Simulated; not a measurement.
Calculated with an electronic-structure code (gas phase, PBE0-D4/def2-TZVP geometries, no zero-point term in ΔE). CBS: MP2 limit from def2 TZ/QZ plus the TZ coupled-cluster correction, frozen cores. DFT in def2-TZVPP. B3LYP here is the variant with VWN-RPA as its local correlation; programs differ in this. One conformer a species, not always the lowest.

Reaction (substitution at a C–C bond): `CC(C)(C)N` + `CS[SiH2]O` → `CO[SiH2]SC` + `CC(C)N`

CCSD(T)/CBS gives +66.8 kJ/mol.

Task: Another level gave +57.6 kJ/mol. Which?
A. HF/def2-TZVPP
B. B97M-V/def2-TZVPP
C. B3LYP-D4/def2-TZVPP
D. B2PLYP/def2-TZVPP

Result: D. B2PLYP 57.6, B3LYP-D4 53.6, B97M-V 62.0, HF/def2-TZVPP 46.9 kJ/mol.

Task: What do rigid-rotor, harmonic-oscillator terms from PBE0-D4/def2-TZVP frequencies (298.15 K, 1 bar) make of the CCSD(T)/CBS value? (Best estimate.)

Result: Computed: ΔZPE = +2.1 kJ/mol, ΔH = +69.9 kJ/mol, ΔS = 17 J/(mol·K), ΔG = +64.7 kJ/mol.

Largest T1 diagnostic among the species: 0.011.

From BLYP to BHLYP (50 % exact exchange), in def2-TZVPP and without D4, ΔE moves by +5.6 kJ/mol. At CCSD(T), def2-SVP lies −7.8 kJ/mol from the extrapolated value and def2-TZVPP −1.6 kJ/mol. The D4 term adds +3.3 kJ/mol with B3LYP and +1.6 kJ/mol with PBE0; it sums over pairs of atoms, weighted by their polarisabilities, and B3LYP, whose exchange is more repulsive, gets the larger term.

CCSD(T)/CBS has its own doubt, a few kJ/mol and more with outer-core shells, so smaller differences from it don't rank the levels.

Wall times of runs on species here (10 to 16 atoms): PBE0-D4/def2-TZVPP single point (4 runs), 2.2 to 12 s each on 2 to 4 threads, plus one NVIDIA H100 GPU for one of the runs; PBE0-D4/def2-TZVP vibrational analysis (4 runs), 1.7 to 5.1 min each on 2 to 4 threads, plus one NVIDIA H100 GPU for one of the runs. They ran on various AMD EPYC and Arm Neoverse processors (where recorded). Some hosts and some GPUs were shared with other jobs. The program was a development build.
